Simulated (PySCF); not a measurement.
Compound: C₂H₄B₂Cl₂F₂.
Numbering: `[F:1][B:2]([F:3])[CH2:4][CH2:5][B:6]([Cl:7])[Cl:8]`

A calculation gives these core lines: B 1s: 198.51 (area 1), 199.41 (area 1) eV; C 1s: 291.00 (area 1), 291.06 (area 1) eV; F 1s: 693.41 eV; Cl 1s: 2829.32 eV; Cl 2p3/2: 206.73 eV.

Theory: PySCF 2.14.0, delta-SCF UKS SCAN, pcX-2 on the ionised atom, pcseg-1 elsewhere, spin-free X2C. Isolated species at its PBE0-D3(BJ)/def2-SVP geometry (one conformer only).

Question: Which boron gives which B 1s line?

Answer: 198.51 eV: B6 (three-coordinate boron); 199.41 eV: B2 (three-coordinate boron). Lowest listed B 1s: B6, bonded to 2 Cl and C. Highest, 0.90 eV above it: B2, bonded to 2 F and C. Summing the Pauling electronegativity differences to the bonded atoms, each weighted by its formal bond order, gives +2.75 for the lowest site and +4.39 for the highest.

Bonded neighbours of each site: F1/F3: B; B2: 2 F and C; C4: C, 2 H and B; C5: C, 2 H and B; B6: 2 Cl and C; Cl7/Cl8: B.

Question: Which effective nuclear charge Zeff reproduces each element's mean 1s value in the hydrogen-like formula E = 13.606 eV × Zeff²?

Answer: B (Z = 5): mean 199.0 eV, Zeff = 3.82, Z − Zeff = 1.18; C (Z = 6): mean 291.0 eV, Zeff = 4.62, Z − Zeff = 1.38; F (Z = 9): mean 693.4 eV, Zeff = 7.14, Z − Zeff = 1.86; Cl (Z = 17): mean 2829.3 eV, Zeff = 14.42, Z − Zeff = 2.58. Means run over the listed sites, weighted by atom count.

Topologically equivalent atoms share the value of their first member; where this conformer doesn't relate them by symmetry, their own values could differ. For 2p shells one spin-free hole was relaxed; a mean-field spin–orbit operator and the ground-state splitting of the three 2p orbitals were then diagonalised within the shell. The shell's mean is (2 × 2p3/2 + 2p1/2)/3, and the degeneracies 2j + 1 give areas of 2:1. 2p1/2 minus 2p3/2 (ligand field included): Cl 1.65 eV.

The run took 80 s on an Arm Neoverse V2 with one thread, shared host with 96 logical CPUs at a one-minute load of 57, and the process peaked at 0.69 GiB of memory.

Shape of the structure used: `[F:1][B:2]([F:3])[CH2:4][CH2:5][B:6]([Cl:7])[Cl:8]`: F1–B2–C4–C5 -150°, B2–C4–C5–B6 61°, C4–C5–B6–Cl7 -15°.
